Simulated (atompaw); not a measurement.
## Building the PAW (atompaw) potential for Cm (Z = 96) (PBE, scalar-relativistic).

- Element: Cm (Z = 96)
- Generator: atompaw 4.2.0.5
- Type: PAW
- Functional: PBE
- Relativity: scalar-relativistic
- Frozen core: [Xe] 4f14 5d10 6s2
- Valence charge: 16
- Reference configuration: 5f7 6p6 6d1 7s1.5 7p0 (charge +0.5)
- Partial waves: 7s (bound): rc 3.00 bohr; 7s channel at 4.85 Ry: rc 3.00 bohr; 6p (bound): rc 3.00 bohr; 7p (bound, empty): rc 3.00 bohr; 6d (bound): rc 3.00 bohr; 6d channel at 2.7 Ry: rc 3.00 bohr; 5f (bound): rc 1.30 bohr; 5f channel at 3.5 Ry: rc 1.30 bohr
- Local potential: troulliermartins scheme with l = 4 at 0.5 Ry, radius 2.95 bohr
- Core correction: smooth core density matched at 2.15 bohr
- Augmentation charge: besselshape compensation charge, radius 2.75 bohr; PAW radius 3.00 bohr; waves and projectors: custom polynom2 7 10 vanderbiltortho

All-electron outer shells of the reference configuration (PBE, scalar-relativistic, ld1.x):

```csv
shell,level (eV),outermost node (bohr),outermost maximum (bohr)
5d,-124.10,0.40,0.73
6s,-59.12,0.72,1.23
6p,-29.02,0.82,1.49
5f,-9.86,0.40,0.91
7s,-7.12,1.60,3.19
6d,-4.79,0.98,2.22
7p,-3.19,2.05,4.47
```

Task: Is the overlap operator S = 1 + Σ q|β⟩⟨β| positive definite (Bessel basis up to 400 Ry)?

Result: Yes: its lowest eigenvalue is 0.76 (s channel).

A Bessel basis up to 400 Ry misses an occupied level by 0.02 Ry, so cutoffs and ghosts were not judged.

Time and hardware: the atompaw run behind this took 11 s on one thread (processor not recorded).
